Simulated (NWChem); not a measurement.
System: BH₃SF₂; SMILES of its parts B(F)F.S

Here is an NWChem input.

```
start job
memory heap 200 mb stack 900 mb global 1100 mb
geometry units angstroms
  B      0.829649     0.490892     0.075976
  H      1.762967    -0.060933     0.516722
  F      0.148219     1.361208     0.814605
  F      0.721292     0.691283    -1.234562
  S     -0.761692    -1.327553     0.219621
  H     -1.707605    -0.496298     0.651480
  H     -1.111962    -1.162232    -1.054119
end
basis spherical
  * library def2-svp
end
dft
  xc pbe0
  iterations 150
end
driver
  maxiter 120
end
task dft optimize
task dft freq
```

NWChem printed, in part:

```
             Northwest Computational Chemistry Package (NWChem) 7.3.0
             --------------------------------------------------------

 C1  symmetry detected

                             Geometry "geometry" -> ""
                             -------------------------

 Output coordinates in angstroms (scale by  1.889725989 to convert to a.u.)

  No.       Tag          Charge          X              Y              Z
 ---- ---------------- ---------- -------------- -------------- --------------
    1 B                    5.0000     0.00079094    -0.88567818     0.50079973
    2 H                    1.0000     0.00025666    -0.82985671     1.66987374
    3 F                    9.0000     1.11417774    -1.18592553    -0.16070683
    4 F                    9.0000    -1.11654876    -1.17340926    -0.16114474
    5 S                   16.0000     0.00886446     1.48867443     0.02949648
    6 H                    1.0000     0.89743833     1.31537707    -0.94653782
    7 H                    1.0000    -1.02214183     1.35809268    -0.80261417

 Effective nuclear repulsion energy (a.u.)     156.4102525643

                                Z-matrix (autoz)
                                --------

 Units are Angstrom for bonds and degrees for angles

      Type          Name      I     J     K     L     M      Value
      ----------- --------  ----- ----- ----- ----- ----- ----------
    1 Stretch                  1     5                       2.42069
    2 Stretch                  1     2                       1.17041
    3 Stretch                  1     3                       1.32942
    4 Stretch                  1     4                       1.33019
    5 Stretch                  5     6                       1.33125
    6 Stretch                  5     7                       1.33133
    7 Bend                     1     5     6                90.99061
    8 Bend                     1     5     7                91.31228
    9 Bend                     2     1     5                98.49347
   10 Bend                     2     1     3               120.54243
   11 Bend                     2     1     4               120.46408
   12 Bend                     3     1     5                96.99898
   13 Bend                     3     1     4               114.01744
   14 Bend                     4     1     5                96.78138
   15 Bend                     6     5     7                92.63006
   16 Torsion                  2     1     5     6         138.12220
   17 Torsion                  2     1     5     7        -129.22394
   18 Torsion                  3     1     5     6          15.71030
   19 Torsion                  3     1     5     7         108.36416
   20 Torsion                  4     1     5     6         -99.60239
   21 Torsion                  4     1     5     7          -6.94853

                           NWChem Geometry Optimization
                           ----------------------------

 maximum gradient threshold         (gmax) =   0.000450
 rms gradient threshold             (grms) =   0.000300
 maximum cartesian step threshold   (xmax) =   0.001800
 rms cartesian step threshold       (xrms) =   0.001200
 fixed trust radius                (trust) =   0.300000
 source of zmatrix                         =   autoz

          -------------------
          Energy Minimization
          -------------------

 Using diagonal initial Hessian
 Scaling for Hessian diagonals: bonds = 1.00  angles = 0.25  torsions = 0.10

          --------
          Step   0

                                 NWChem DFT Module
                                 -----------------

 Summary of "ao basis" -> "ao basis" (spherical)
 ------------------------------------------------------------------------------
       Tag                 Description            Shells   Functions and Types
 ---------------- ------------------------------  ------  ---------------------
 B                          def2-svp                 6       14   3s2p1d
 H                          def2-svp                 3        5   2s1p
 F                          def2-svp                 6       14   3s2p1d
 S                          def2-svp                 8       18   4s3p1d

            General Information
            -------------------
          SCF calculation type: DFT
          Wavefunction type:  closed shell.
          No. of atoms     :     7
          No. of electrons :    42
           Alpha electrons :    21
            Beta electrons :    21
          Charge           :     0
          Spin multiplicity:     1
          Use of symmetry is: off; symmetry adaption is: off
          Maximum number of iterations: 150
          AO basis - number of functions:    75
                     number of shells:    35
          Convergence on energy requested:  1.00D-06
          Convergence on density requested:  1.00D-05
          Convergence on gradient requested:  5.00D-04

              XC Information
              --------------
                         PBE0 Method XC Functional
                     Hartree-Fock (Exact) Exchange  0.250
          PerdewBurkeErnzerhof Exchange Functional  0.750
            Perdew 1991 LDA Correlation Functional  1.000 local
           PerdewBurkeErnz. Correlation Functional  1.000 non-local

             Grid Information
             ----------------
          Grid used for XC integration:  medium
          Radial quadrature: Mura-Knowles
          Angular quadrature: Lebedev.
          Tag              B.-S. Rad. Rad. Pts. Rad. Cut. Ang. Pts.
          ---              ---------- --------- --------- ---------
          B                   0.85       49           9.0       434
          H                   0.35       45          10.0       434
          F                   0.50       49          10.0       434
          S                   1.00       88           9.0       590
          Grid pruning is: on
          Number of quadrature shells:   370
          Spatial weights used:  Erf1

      Superposition of Atomic Density Guess
      -------------------------------------

 Sum of atomic energies:        -621.93417287

      Non-variational initial energy
      ------------------------------

 Total energy =    -622.920116
 1-e energy   =   -1172.249982
 2-e energy   =     392.919613
 HOMO         =      -0.326910
 LUMO         =       0.103794

   convergence    iter        energy       DeltaE   RMS-Dens  Diis-err
 ---------------- ----- ----------------- --------- --------- ---------
 d= 0,ls=0.0,diis     1   -623.8848917950 -7.80D+02  1.62D-02  7.13D-01
 d= 0,ls=0.0,diis     2   -623.8823333486  2.56D-03  7.35D-03  1.06D+00
 d= 0,ls=0.0,diis     3   -623.9689804074 -8.66D-02  1.12D-03  1.19D-02
 d= 0,ls=0.0,diis     4   -623.9699472886 -9.67D-04  3.48D-04  8.72D-04
 d= 0,ls=0.0,diis     5   -623.9700635721 -1.16D-04  7.76D-05  2.20D-05
  Resetting Diis
 d= 0,ls=0.0,diis     6   -623.9700668329 -3.26D-06  1.97D-05  1.77D-06
 d= 0,ls=0.0,diis     7   -623.9700670902 -2.57D-07  2.75D-06  1.90D-08

         Total DFT energy =     -623.970067090196
      One electron energy =    -1174.770700679404
           Coulomb energy =      445.878631633210
    Exchange-Corr. energy =      -51.488250608330
 Nuclear repulsion energy =      156.410252564329

 Numeric. integr. density =       41.999996106415

                       DFT Final Molecular Orbital Analysis
                       ------------------------------------

 Vector   19  Occ=2.000000D+00  E=-4.065417D-01
              MO Center=  2.5D-02, -1.1D+00, -1.2D-01, r^2= 1.8D+00
   Bfn.  Coefficient  Atom+Function         Bfn.  Coefficient  Atom+Function
  ----- ------------  ---------------      ----- ------------  ---------------
    23      0.371207  3 F  px                37      0.367884  4 F  px
    25      0.287909  3 F  pz                39     -0.273772  4 F  pz
    26     -0.237291  3 F  px                40     -0.234453  4 F  px
    28     -0.202372  3 F  pz                42      0.193445  4 F  pz
    24      0.141189  3 F  py                38     -0.136297  4 F  py

 Vector   20  Occ=2.000000D+00  E=-3.692324D-01
              MO Center= -1.8D-03, -4.3D-01,  5.9D-01, r^2= 3.0D+00
   Bfn.  Coefficient  Atom+Function         Bfn.  Coefficient  Atom+Function
  ----- ------------  ---------------      ----- ------------  ---------------
    15      0.303031  2 H  s                 16      0.283820  2 H  s
    25      0.268519  3 F  pz                39      0.269712  4 F  pz
     6     -0.251669  1 B  pz                59     -0.219950  5 S  py
    42     -0.173482  4 F  pz                28     -0.172476  3 F  pz
    56     -0.166724  5 S  py                50     -0.128525  5 S  s

 Vector   21  Occ=2.000000D+00  E=-3.046369D-01
              MO Center=  3.6D-03,  8.2D-01,  1.9D-01, r^2= 2.9D+00
   Bfn.  Coefficient  Atom+Function         Bfn.  Coefficient  Atom+Function
  ----- ------------  ---------------      ----- ------------  ---------------
    59      0.579753  5 S  py                56      0.405034  5 S  py
    53      0.228801  5 S  py                15      0.190960  2 H  s
    16      0.163583  2 H  s                 38     -0.145073  4 F  py
    24     -0.142871  3 F  py                 6     -0.136963  1 B  pz
    25      0.111963  3 F  pz                39      0.111652  4 F  pz

[...]

      ----------------------
      Optimization converged
      ----------------------

  Step       Energy      Delta E   Gmax     Grms     Xrms     Xmax
  ---- ---------------- -------- -------- -------- -------- --------
@   18    -623.97397263 -4.3D-08  0.00002  0.00001  0.00046  0.00121
                                     ok       ok       ok       ok

                                Z-matrix (autoz)
                                --------

 Units are Angstrom for bonds and degrees for angles

      Type          Name      I     J     K     L     M      Value     Gradient
      ----------- --------  ----- ----- ----- ----- ----- ---------- ----------
    1 Stretch                  1     5                       2.90068   -0.00000
    2 Stretch                  1     2                       1.20108   -0.00001
    3 Stretch                  1     3                       1.32212    0.00001
    4 Stretch                  1     4                       1.32213   -0.00001
    5 Stretch                  5     6                       1.34982    0.00000
    6 Stretch                  5     7                       1.34981   -0.00000
    7 Bend                     1     5     6                88.61830   -0.00000
    8 Bend                     1     5     7                88.53206   -0.00000
    9 Bend                     2     1     5                92.90586   -0.00000
   10 Bend                     2     1     3               121.00998   -0.00000
   11 Bend                     2     1     4               121.01732    0.00000
   12 Bend                     3     1     5                93.10869    0.00002
   13 Bend                     3     1     4               117.15844   -0.00000
   14 Bend                     4     1     5                92.98408   -0.00002
   15 Bend                     6     5     7                92.48194   -0.00000
   16 Torsion                  2     1     5     6         133.81695    0.00000
   17 Torsion                  2     1     5     7        -133.66412   -0.00000
   18 Torsion                  3     1     5     6          12.52710    0.00000
   19 Torsion                  3     1     5     7         105.04603   -0.00000
   20 Torsion                  4     1     5     6        -104.89725    0.00000
   21 Torsion                  4     1     5     7         -12.37833    0.00000

                         Geometry "geometry" -> "geometry"
                         ---------------------------------

 Output coordinates in angstroms (scale by  1.889725989 to convert to a.u.)

  No.       Tag          Charge          X              Y              Z
 ---- ---------------- ---------- -------------- -------------- --------------
    1 B                    5.0000    -0.00174901    -1.10813299     0.54786794
    2 H                    1.0000     0.03148712    -0.92423310     1.73431539
    3 F                    9.0000     1.10755558    -1.31774157    -0.14025627
    4 F                    9.0000    -1.14807999    -1.31452084    -0.07771943
    5 S                   16.0000    -0.01770564     1.73214644    -0.04079278
    6 H                    1.0000     0.93015005     1.51042763    -0.97589308
    7 H                    1.0000    -1.01882057     1.50932894    -0.91835538

 Effective nuclear repulsion energy (a.u.)     146.3040215040

                Final and change from initial internal coordinates
                --------------------------------------------------

                                Z-matrix (autoz)
                                --------

 Units are Angstrom for bonds and degrees for angles

[...]

 Rotational Constants
 --------------------
 A=   0.287831 cm-1  (  0.414115 K)
 B=   0.089143 cm-1  (  0.128255 K)
 C=   0.072943 cm-1  (  0.104947 K)

 Temperature                      =   298.15K
 frequency scaling parameter      =   1.0000

 Zero-Point correction to Energy  =   22.176 kcal/mol  (  0.035340 au)
 Thermal correction to Energy     =   26.519 kcal/mol  (  0.042261 au)
 Thermal correction to Enthalpy   =   27.111 kcal/mol  (  0.043205 au)

 Total Entropy                    =   83.360 cal/mol-K
   - Translational                =   39.181 cal/mol-K (mol. weight =  84.0017)
   - Rotational                   =   26.246 cal/mol-K (symmetry #  =        1)
   - Vibrational                  =   17.933 cal/mol-K

 Cv (constant volume heat capacity) =   19.559 cal/mol-K
   - Translational                  =    2.979 cal/mol-K
   - Rotational                     =    2.979 cal/mol-K
   - Vibrational                    =   13.600 cal/mol-K

[normal modes left out]

 ----------------------------------------------------------------------------
 Normal Eigenvalue ||           Projected Infra Red Intensities
  Mode   [cm**-1]  || [atomic units] [(debye/angs)**2] [(KM/mol)] [arbitrary]
 ------ ---------- || -------------- ----------------- ---------- -----------
    1       -0.000 ||    0.000239           0.006         0.233       0.054
    2       -0.000 ||    0.000000           0.000         0.000       0.000
    3        0.000 ||    0.000261           0.006         0.255       0.059
    4        0.000 ||    0.000126           0.003         0.123       0.028
    5        0.000 ||    0.000268           0.006         0.261       0.060
    6        0.000 ||    0.000116           0.003         0.113       0.026
    7       53.521 ||    0.020457           0.472        19.942       4.595
    8       85.343 ||    0.008341           0.192         8.131       1.874
    9      105.259 ||    0.001401           0.032         1.365       0.315
   10      186.746 ||    0.079936           1.844        77.926      17.955
   11      273.579 ||    0.000908           0.021         0.885       0.204
   12      295.042 ||    0.001347           0.031         1.313       0.303
   13      544.509 ||    0.014897           0.344        14.522       3.346
   14      907.969 ||    0.237886           5.488       231.904      53.434
   15     1100.416 ||    0.000708           0.016         0.690       0.159
   16     1158.325 ||    0.106716           2.462       104.032      23.971
   17     1189.019 ||    0.001900           0.044         1.852       0.427
   18     1435.134 ||    0.337817           7.794       329.321      75.881
   19     2712.577 ||    0.120813           2.787       117.775      27.137
   20     2724.495 ||    0.000149           0.003         0.145       0.033
   21     2747.815 ||    0.000617           0.014         0.602       0.139
 ----------------------------------------------------------------------------
```

Level: PBE0/def2-SVP.
